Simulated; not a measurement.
Reactions of CH$_{3}$F$_{3}$Si (`FC(F)(F)[SiH3]`).

Program: an electronic-structure code. Geometries: PBE0-D4/def2-TZVP. ΔE: electronic, gas phase. CCSD(T)/CBS adds triple-zeta CCSD(T) − MP2 to the extrapolated MP2 energy (def2 sets, frozen cores). This one scheme is used for every species, atoms too. Functionals use def2-TZVPP. Open shells (•) are unrestricted, without spin–orbit coupling. Spin–orbit coupling would lower the free atoms: a little for C, F, Si. Bonds to Se are less sure, by a few kJ/mol each and by 10 to 20 or more in all where they break to atoms, as the def2 sets lack core-valence functions. Scalar relativity is left out up to krypton. Each species was taken in one conformer, which may not be the lowest.

```csv
reaction,PBE0-D4 (kJ/mol),CCSD(T)/CBS(def2) (kJ/mol)
`FC(F)(F)[SiH3]` + `C[SiH2]O` → `C[SiH2]OC(F)(F)F` + SiH₄,-19,-12
`FC(F)(F)[SiH3]` + `C[SeH]` → `C[Se]C(F)(F)F` + SiH₄,15,17
`FC(F)(F)[SiH3]` → `F[SiH3]` + `F[C]F`,119,85
`FC(F)(F)[SiH3]` + NH₃ → `NC(F)(F)[SiH3]` + H–F,8,4
`FC(F)(F)[SiH3]` → C• + 3 F• + 3 H• + Si•,2754,2767
`FC(F)(F)[SiH3]` + `[CH3][Al]([OH])[OH]` → `[CH3][Al]([OH])[O][SiH3]` + trifluoromethane,-138,-145
`FC(F)(F)[SiH3]` → `F[C](F)F`• + `[SiH3]`•,344,371
`FC(F)(F)[SiH3]` + `CO[SiH2]Cl` → `[SiH3]CO[SiH2]Cl` + trifluoromethane,-17,-16
`FC(F)(F)[SiH3]` + `CNCS` → `CNCS[SiH3]` + trifluoromethane,-106,-100
`FC(F)(F)[SiH3]` + H₂ → `FC(F)[SiH3]` + H–F,-38,-46
```

Largest T1 diagnostic: 0.017, for `F[C]F`.

Wall-clock times of runs on species here (2 to 14 atoms): PBE0-D4/def2-TZVPP single point (22 runs), 0.05 to 9.5 s each on 2 to 4 threads, plus one NVIDIA H100 GPU for one of the runs; PBE0-D4/def2-TZVP vibrational analysis (19 runs), 0.15 s to 2.5 min each on 2 to 4 threads. They ran on various AMD EPYC, Arm Neoverse and Intel Xeon processors (where recorded). Some hosts and some GPUs were shared with other jobs. The program was a development build.
